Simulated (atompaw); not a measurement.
Bi (Z = 83): variants of one PAW (atompaw) potential

Base potential:

Bi (Z = 83), PAW, made with atompaw 4.2.0.5 (PBE, scalar-relativistic). Core [Kr] 4d10 4f14, reference 5s2 5p6 5d10 6s2 6p2 (charge +1). Waves: 5s (bound): rc 1.30 bohr; 6s (bound): rc 1.50 bohr; 5p (bound): rc 1.45 bohr; 6p (bound): rc 1.50 bohr; 5d (bound): rc 1.50 bohr; 5d channel at -2.3 Ry: rc 1.50 bohr; 5f channel at 0.3 Ry: rc 1.50 bohr. Local part: ultrasoft scheme with l = 4 at 0.5 Ry, radius 1.10 bohr. Core correction: smooth core density matched at 1.10 bohr. Augmentation charge: sinc compensation charge, radius 1.30 bohr; PAW radius 1.50 bohr; waves and projectors: custom polynom2 7 10 vanderbiltortho.

All-electron outer shells of the reference configuration (PBE, scalar-relativistic, ld1.x):

```
shell  level (eV)  outermost node (bohr)  outermost maximum (bohr)
   5s     -165.93                   0.44                      0.77
   4f     -160.75                      –                      0.34
   5p     -104.00                   0.48                      0.86
   5d      -35.19                   0.51                      1.03
   6s      -22.11                   0.98                      1.86
   6p      -11.44                   1.14                      2.35
```

Cutoffs, loose and tight: the cutoffs (Ry, on a coarse ladder) from which the occupation-weighted sum of valence levels, in a spherical-Bessel basis at the reference potential, stays within 10 and 1 mRy of its value at 400 Ry. They see the waves, projectors and local potential, not the compensation charge or the core. A dash means not determined.

A true bound ghost makes a file unfit for plane-wave use even where its test errors are small: the radial tests pick states by their node count and pass the ghost by.

```csv
change,outcome,"cutoff, loose","cutoff, tight",bound ghosts
base,generated,260 Ry,over 300 Ry,none
core correction smooth core density matched at 1.48 bohr,generated,260 Ry,over 300 Ry,none
"local potential ultrasoft scheme with l = 4 at 0.5 Ry, radius 0.74 bohr",generated,260 Ry,over 300 Ry,"s, p"
reference 5s2 5p6 5d10 6s2 6p2.75,generated,260 Ry,over 300 Ry,none
"local potential troulliermartins scheme with l = 4 at 0.5 Ry, radius 1.10 bohr",generated,260 Ry,over 300 Ry,s
wave 6p (bound): rc 1.50 bohr becomes 6p (bound): rc 1.44 bohr,generated,260 Ry,over 300 Ry,none
"augmentation sinc compensation charge, radius 1.22 bohr; PAW radius 1.50 bohr; waves and projectors: custom polynom2 7 10 vanderbiltortho",generated,260 Ry,over 300 Ry,none
```

Problem. What comes out with this change to the base: waves 5s (bound); 6s (bound); 5p (bound); 6p (bound); 5d (bound); 5d channel at -2.3 Ry; 5f channel at 0.3 Ry; augmentation sinc compensation charge, radius 1.30 bohr; PAW radius 1.50 bohr; waves and projectors: bloechl?

Solution. outcome: failed: atompaw: The overlap operator has at least one negative eigenvalue!. Cause: the overlap operator built from these waves and projectors is not positive definite.

Problem. What comes out with this change to the base: augmentation sinc compensation charge, radius 1.30 bohr; PAW radius 1.50 bohr; waves and projectors: custom rrkj gramschmidtortho?

Solution. outcome: generated; cutoff, loose: 70 Ry; cutoff, tight: 120 Ry; bound ghosts: s.

Timing: 9 timed runs behind this (1 unconverged or failed) lasted 9.8 to 18 s of wall time each (median 12 s), on one thread (processor not recorded).
